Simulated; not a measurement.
Es+, 98 electrons, occupied as [Rn] 5f11 7s1.

Method: Dirac Kohn-Sham, PBE, spin-unpolarised, spherical densities, finite nucleus; open shells fill j = l - 1/2 first; Fermi nuclear charge, rms radius 5.85 fm (estimated from 0.836 A^(1/3) + 0.57 fm); computed with a radial shooting solver on a logarithmic mesh with Libxc functionals.

Energy parts (eV):
part                       energy
total                  -924355.26
kinetic                1181312.67
electron-nucleus      -2431365.72
Hartree                 340660.40
exchange-correlation    -14962.60

Orbitals (lengths in bohr, moments of r in powers of bohr):
1s1/2: occ. 2; eigenvalue (eV) -138593.2; <r^2> 0.0002116; <1/r> 140.5; <r^4> 1.315e-07; small-component weight 1.51e-01
2s1/2: occ. 2; eigenvalue (eV) -26638.61; <r^2> 0.003076; <1/r> 36.18; <r^4> 0.00001713; small-component weight 3.62e-02
2p1/2: occ. 2; eigenvalue (eV) -25791.74; <r^2> 0.002077; <1/r> 36.24; <r^4> 9.523e-06; small-component weight 3.65e-02
2p3/2: occ. 4; eigenvalue (eV) -20242.76; <r^2> 0.003233; <1/r> 24.82; <r^4> 0.00002060; small-component weight 2.98e-02
3s1/2: occ. 2; eigenvalue (eV) -6882.149; <r^2> 0.01996; <1/r> 13.04; <r^4> 0.0006080; small-component weight 1.26e-02
3p1/2: occ. 2; eigenvalue (eV) -6486.288; <r^2> 0.01776; <1/r> 12.97; <r^4> 0.0005068; small-component weight 1.26e-02
3p3/2: occ. 4; eigenvalue (eV) -5183.350; <r^2> 0.02379; <1/r> 9.941; <r^4> 0.0008867; small-component weight 1.06e-02
3d3/2: occ. 4; eigenvalue (eV) -4558.047; <r^2> 0.01768; <1/r> 9.845; <r^4> 0.0005501; small-component weight 1.05e-02
3d5/2: occ. 6; eigenvalue (eV) -4305.729; <r^2> 0.01926; <1/r> 9.284; <r^4> 0.0006422; small-component weight 1.00e-02
4s1/2: occ. 2; eigenvalue (eV) -1829.418; <r^2> 0.09117; <1/r> 5.598; <r^4> 0.01189; small-component weight 4.70e-03
4p1/2: occ. 2; eigenvalue (eV) -1645.119; <r^2> 0.08997; <1/r> 5.493; <r^4> 0.01185; small-component weight 4.60e-03
4p3/2: occ. 4; eigenvalue (eV) -1293.065; <r^2> 0.1158; <1/r> 4.456; <r^4> 0.01947; small-component weight 3.84e-03
4d3/2: occ. 4; eigenvalue (eV) -1001.204; <r^2> 0.1130; <1/r> 4.282; <r^4> 0.01956; small-component weight 3.63e-03
4d5/2: occ. 6; eigenvalue (eV) -938.3414; <r^2> 0.1209; <1/r> 4.084; <r^4> 0.02231; small-component weight 3.45e-03
4f5/2: occ. 6; eigenvalue (eV) -553.7826; <r^2> 0.1100; <1/r> 3.843; <r^4> 0.02106; small-component weight 3.11e-03
4f7/2: occ. 8; eigenvalue (eV) -536.4368; <r^2> 0.1137; <1/r> 3.769; <r^4> 0.02241; small-component weight 3.04e-03
5s1/2: occ. 2; eigenvalue (eV) -422.4644; <r^2> 0.3748; <1/r> 2.535; <r^4> 0.1962; small-component weight 1.62e-03
5p1/2: occ. 2; eigenvalue (eV) -346.6911; <r^2> 0.3999; <1/r> 2.425; <r^4> 0.2272; small-component weight 1.52e-03
5p3/2: occ. 4; eigenvalue (eV) -256.4412; <r^2> 0.5156; <1/r> 2.028; <r^4> 0.3787; small-component weight 1.23e-03
5d3/2: occ. 4; eigenvalue (eV) -145.3273; <r^2> 0.6271; <1/r> 1.808; <r^4> 0.5915; small-component weight 1.01e-03
5d5/2: occ. 6; eigenvalue (eV) -131.9497; <r^2> 0.6753; <1/r> 1.729; <r^4> 0.6881; small-component weight 9.52e-04
6s1/2: occ. 2; eigenvalue (eV) -64.2226; <r^2> 1.838; <1/r> 1.051; <r^4> 4.899; small-component weight 3.87e-04
6p1/2: occ. 2; eigenvalue (eV) -41.8809; <r^2> 2.310; <1/r> 0.9292; <r^4> 8.063; small-component weight 3.07e-04
6p3/2: occ. 4; eigenvalue (eV) -28.1589; <r^2> 3.319; <1/r> 0.7530; <r^4> 17.02; small-component weight 2.11e-04
5f5/2: occ. 6; eigenvalue (eV) -11.9727; <r^2> 1.610; <1/r> 1.190; <r^4> 6.202; small-component weight 4.89e-04
5f7/2: occ. 5; eigenvalue (eV) -10.1941; <r^2> 1.769; <1/r> 1.149; <r^4> 7.909; small-component weight 4.60e-04
7s1/2: occ. 1; eigenvalue (eV) -9.4449; <r^2> 14.15; <1/r> 0.3528; <r^4> 302.3; small-component weight 4.61e-05
6d3/2: occ. 0; eigenvalue (eV) -6.7265; <r^2> 10.20; <1/r> 0.4417; <r^4> 198.3; small-component weight 6.82e-05
6d5/2: occ. 0; eigenvalue (eV) -6.1278; <r^2> 11.76; <1/r> 0.4092; <r^4> 262.2; small-component weight 5.78e-05
7p1/2: occ. 0; eigenvalue (eV) -5.9719; <r^2> 22.28; <1/r> 0.2784; <r^4> 759.9; small-component weight 2.81e-05
7p3/2: occ. 0; eigenvalue (eV) -4.8977; <r^2> 29.99; <1/r> 0.2382; <r^4> 1345; small-component weight 2.17e-05

The highest occupied level is 7s1/2 at -9.445 eV. For comparison, the ionisation energy in NIST's Atomic Spectra Database is 12.2 eV (semi-empirical). In exact Kohn-Sham theory the highest level is minus the ionisation energy, but local and semilocal functionals leave it too shallow, through self-interaction and a potential that decays too fast; potentials with the right tail come closer. The electron density at the nucleus is 1.12e+07 e/bohr^3. The density falls to 0.001 e/bohr^3 at r = 4.39 bohr.

Beside tabulated values, note that spin-unpolarised runs miss the spin-polarisation part of the exchange energy of open shells.

Run time: the calculation behind this needed 0.3 s (wall time) on one thread (processor not recorded).
